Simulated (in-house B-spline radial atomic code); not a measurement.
Orbital energies and mean radii along the 84-electron series, configuration 1s2 2s2 2p6 3s2 3p6 3d10 4s2 4p6 4d10 4f14 5s2 5p6 5d10 5f5/2(4) 6s2. The effective charge is n√(-2ε), a non-relativistic measure. Computed with a radial B-spline atomic code at the basis-set limit: Dirac-Hartree-Fock, jj configuration that fills j = l - 1/2 first, finite nuclei.

For ions that NIST doesn't list, the configuration is carried over from the isoelectronic series.

```csv
ion,Z,energy of 5f5/2 (Eh),mean radius of 5f5/2 (bohr),energy of 4f7/2 (Eh),mean radius of 4f7/2 (bohr),energy of 5d3/2 (Eh),mean radius of 5d3/2 (bohr),energy of 5s1/2 (Eh),mean radius of 5s1/2 (bohr),effective charge of 5f5/2
Hs24+,108,-21.987,0.65615,-53.579,0.26851,-29.985,0.58676,-46.151,0.48233,33.156
Mt25+,109,-23.512,0.64017,-56.338,0.26449,-31.762,0.57541,-48.609,0.47327,34.287
Ds26+,110,-25.08,0.62507,-59.159,0.26059,-33.584,0.5645,-51.141,0.46444,35.412
Rg27+,111,?,?,?,?,?,?,?,?,?
Cn28+,112,?,?,?,?,?,?,?,?,?
Fl30+,114,-31.777,0.57197,-71.055,0.24613,-41.32,0.5248,-62.025,0.43129,39.86
Mc31+,115,-33.556,0.56024,-74.181,0.24277,-43.366,0.51574,-64.943,0.42349,40.961
Lv32+,116,?,?,?,?,?,?,?,?,?
Ts33+,117,-37.24,0.5383,-80.613,0.23634,-47.593,0.49854,-71.026,0.40845,43.151
Og34+,118,-39.145,0.52803,-83.918,0.23325,-49.773,0.49036,-74.195,0.40117,44.241
```

Q: Fill in the row of Rg27+.

A: energy of 5f5/2 (Eh): -26.691; mean radius of 5f5/2 (bohr): 0.61077; energy of 4f7/2 (Eh): -62.042; mean radius of 4f7/2 (bohr): 0.25681; energy of 5d3/2 (Eh): -35.451; mean radius of 5d3/2 (bohr): 0.55402; energy of 5s1/2 (Eh): -53.748; mean radius of 5s1/2 (bohr): 0.45583; effective charge of 5f5/2: 36.532.

Q: Fill in the row of Cn28+.

A: energy of 5f5/2 (Eh): -28.344; mean radius of 5f5/2 (bohr): 0.59719; energy of 4f7/2 (Eh): -64.985; mean radius of 4f7/2 (bohr): 0.25315; energy of 5d3/2 (Eh): -37.362; mean radius of 5d3/2 (bohr): 0.54392; energy of 5s1/2 (Eh): -56.43; mean radius of 5s1/2 (bohr): 0.44744; effective charge of 5f5/2: 37.646.

Q: Fill in the row of Lv32+.

A: energy of 5f5/2 (Eh): -35.378; mean radius of 5f5/2 (bohr): 0.54902; energy of 4f7/2 (Eh): -77.367; mean radius of 4f7/2 (bohr): 0.23951; energy of 5d3/2 (Eh): -45.457; mean radius of 5d3/2 (bohr): 0.50699; energy of 5s1/2 (Eh): -67.942; mean radius of 5s1/2 (bohr): 0.41589; effective charge of 5f5/2: 42.058.

Q: How does the screening of 5f5/2 change?

A: Z less the effective charge goes from 74.84 at Z = 108 to 73.76 at Z = 118.

Time and hardware: 10 timed runs behind this needed 0.83 to 1.4 s of wall time each (median 1.2 s), on one thread (processor not recorded).
